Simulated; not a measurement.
Consider the ligand exchange at the Si–N bond: `C=N[SiH2]Br` + H₂Se → `[SeH][SiH2]Br` + `C=N`.

Isolated molecules relaxed with PBE0-D4/def2-TZVP; ΔE leaves out vibrations. CCSD(T)/CBS adds triple-zeta CCSD(T) − MP2 to the extrapolated MP2 energy (def2 sets, frozen cores). This one scheme is used for every species. Functionals use def2-TZVPP. HSE06 is defined as in plane-wave codes. For Br, Se outer-core shells are correlated without core-valence functions, which leaves a few kJ/mol of doubt a bond. Scalar relativity is left out up to krypton. Each species was taken in one conformer, which may not be the lowest.

| level | ΔE (eV) |
| --- | --- |
| revPBE-D4 | -0.29 |
| r2SCAN0-D4 | -0.25 |
| HSE06-D4 | -0.30 |
| HF/def2-SVP | -0.16 |
| CCSD(T)/def2-TZVPP | -0.22 |
| SCS-MP2/def2-QZVPP | -0.22 |
| MP2/CBS(def2) | -0.27 |
| CCSD/CBS(def2) | -0.25 |

Task: What does CCSD(T)/CBS give? (Estimate.)

Result: The calculation gave: -0.26 eV. The listed levels differ from it by -0.03, 0.01, -0.04, 0.10, 0.04, 0.04, -0.01, 0.01 eV.

Largest T1 diagnostic among the species: 0.012.

In def2-TZVPP, CCSD(T) changes the Hartree–Fock value by −0.09 eV (the triples alone add −0.01 eV) and MP2 changes it by −0.09 eV. From BLYP to BHLYP (50 % exact exchange), in def2-TZVPP and without D4, ΔE moves by +0.04 eV. At CCSD(T), def2-SVP lies +0.04 eV from the extrapolated value and def2-TZVPP +0.04 eV.

CCSD(T)/CBS has its own doubt, a few kJ/mol and more with outer-core shells, so smaller differences from it don't rank the levels.

Wall times of runs on species here (3 to 8 atoms): revPBE-D4/def2-TZVPP single point (4 runs), 0.45 to 2.5 s each; PBE0-D4/def2-TZVP vibrational analysis (4 runs), 4.5 s to 2.1 min each. They ran on 2 to 4 threads of various AMD EPYC and Arm Neoverse processors (where recorded). Some hosts were shared, so the times are rough. The program was a development build.
